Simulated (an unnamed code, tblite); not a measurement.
Species of one formula, Ca$_{12}$O$_{12}$ (singlet), each relaxed with PBE-D4/def2-SVP in the unnamed code.

The xTB rows come from tblite. Correlated methods freeze 72 core orbitals; core or outer-core shells of Ca are correlated, in sets that lack core-valence functions. Single mean-field runs in def2-SVP, def2-TZVP are fitted with def2-universal-jkfit.

Other spin states weren't relaxed.

A:

```xyz
24

Ca    2.203   -2.849    2.140
Ca   -1.090    0.214    2.619
Ca    0.003   -1.649    0.197
Ca   -3.290    1.513    0.558
Ca    1.235   -3.364   -2.168
Ca   -2.102   -0.326   -1.889
Ca    2.102    0.325    1.889
Ca   -1.235    3.364    2.168
Ca    3.290   -1.513   -0.558
Ca   -0.003    1.649   -0.197
Ca    1.090   -0.214   -2.619
Ca   -2.203    2.849   -2.140
O     0.606   -1.332    2.399
O    -2.604    1.832    2.658
O     1.733   -3.179   -0.008
O    -1.618   -0.057    0.370
O    -0.397   -1.866   -2.063
O    -3.571    1.317   -1.648
O     3.571   -1.316    1.648
O     0.397    1.866    2.063
O     1.618    0.057   -0.370
O    -1.733    3.179    0.008
O     2.604   -1.832   -2.658
O    -0.606    1.332   -2.399
```

B:

| atom | x (Å) | y (Å) | z (Å) |
| --- | --- | --- | --- |
| Ca1 | -5.5860 | -0.3052 | 1.6451 |
| Ca2 | -1.1511 | 0.3626 | 1.5948 |
| Ca3 | 3.3236 | 1.0147 | 1.4805 |
| Ca4 | -3.5932 | 1.0818 | -0.4281 |
| Ca5 | 0.8847 | 1.7047 | -0.5563 |
| Ca6 | 5.3338 | 2.2607 | -0.6643 |
| Ca7 | -3.1100 | -2.0477 | 0.6321 |
| Ca8 | 1.3611 | -1.3807 | 0.4891 |
| Ca9 | 5.7847 | -0.6589 | 0.3248 |
| Ca10 | -5.5324 | -1.2972 | -1.3076 |
| Ca11 | -1.0947 | -0.6860 | -1.5257 |
| Ca12 | 3.3797 | -0.0488 | -1.6845 |
| O13 | -3.3967 | 0.0221 | 1.6135 |
| O14 | 1.0875 | 0.6633 | 1.4626 |
| O15 | 5.5197 | 1.2717 | 1.2378 |
| O16 | -5.7595 | 0.5922 | -0.3030 |
| O17 | -1.3427 | 1.3188 | -0.4667 |
| O18 | 3.1386 | 1.9796 | -0.6086 |
| O19 | -5.3298 | -2.1905 | 0.6397 |
| O20 | -0.8859 | -1.6396 | 0.5354 |
| O21 | 3.6000 | -1.0086 | 0.4036 |
| O22 | -3.3419 | -0.9931 | -1.4085 |
| O23 | 1.1410 | -0.3419 | -1.5294 |
| O24 | 5.5696 | 0.3260 | -1.5765 |

Problem. Estimate which lies lowest at each level, and how far above it the others are (eV).

Solution. 
```csv
level,A,B
GFN1-xTB,0.00,2.20
GFN2-xTB,0.00,1.65
HF/STO-3G,0.00,2.75
HF/def2-SVP,0.00,1.35
PBE-D4/def2-SVP,0.00,1.18
PBE-D4/def2-TZVP,0.00,1.04
r2SCAN-D4/def2-TZVP,0.00,1.24
r2SCANh-D4/def2-TZVP,0.00,1.26
PBE0-D4/def2-SVP,0.00,1.30
PBE0-D4/def2-TZVP,0.00,1.16
MP2/def2-SVP,0.00,2.02
```
Point groups (tolerance 0.1 Å): A C2h, B D2d. From def2-SVP to def2-TZVP the PBE0 values move by up to 0.13 eV, so results in the small set are rough.

Time and hardware: timed runs behind this (inputs of 24 atoms), on AMD EPYC 7R13. Of these: PBE0-D4/def2-SVP single point in the unnamed code (2 runs), 3 to 3.2 s each on one NVIDIA H100 GPU, with 4 threads; PBE-D4/def2-TZVP single point in the unnamed code (2 runs), 5.5 s each on one NVIDIA H100 GPU, with 4 threads; r2SCAN-D4/def2-TZVP single point in the unnamed code (2 runs), 5.5 to 6 s each on one NVIDIA H100 GPU, with 4 threads. The hosts and some GPUs were shared with other jobs. The unnamed code was a development build.
